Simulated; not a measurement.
Program: an electronic-structure code.

input.yaml

```yaml
crystal:
  periodic: [false, false, false]
  atoms:
    - { symbol: F, position_ang: [-2.020427, 0.003252, 0.093435] }
    - { symbol: Si, position_ang: [-0.442974, 0.136503, -0.152233] }
    - { symbol: S, position_ang: [0.118768, 1.86718, 0.952336] }
    - { symbol: Se, position_ang: [0.706811, -1.6509, 0.624929] }
    - { symbol: H, position_ang: [-0.248039, 0.251114, -1.613491] }
    - { symbol: H, position_ang: [1.437029, 1.725673, 0.682737] }
    - { symbol: H, position_ang: [0.509931, -2.400821, -0.633312] }
basis:
  gaussian: { orbitals: def2-mTZVP }
hamiltonian:
  xc: pbe0
  dispersion: d4
neb:
  order_check: false
  images: 5
  f_tol: 0.05
  max_iterations: 8
  initial_path: linear
  final_atoms:
    - { symbol: F, position_ang: [-1.71344949, 0.06891267, 0.07181933] }
    - { symbol: Si, position_ang: [-0.12036447, 0.05435216, -0.1287156] }
    - { symbol: S, position_ang: [0.8236097, 1.48296339, 1.12941027] }
    - { symbol: Se, position_ang: [0.757245, -1.9369743, 0.4873782] }
    - { symbol: H, position_ang: [0.07540711, 0.35914074, -1.56091109] }
    - { symbol: H, position_ang: [0.27962144, 2.54559237, 0.49188211] }
```

Launched with:

```bash
$ dft run input.yaml --threads 2 --pin off --max-ram 3072MiB --backend cpu --events-out ev --progress --plain --runs-dir out
```

What happens when this is run?

The input was rejected before any iteration.

```
Error: invalid value for `neb.final_atoms`: lists 6 atoms but crystal.atoms has 7 — the final endpoint must contain the same atoms in the same order
```

Run time: the PBE0-D4/def2-mTZVP path search behind this (7 atoms in its input) lasted 0.03 s of wall time on 2 threads of Arm Neoverse V1. The host was shared, and the program was a development build.
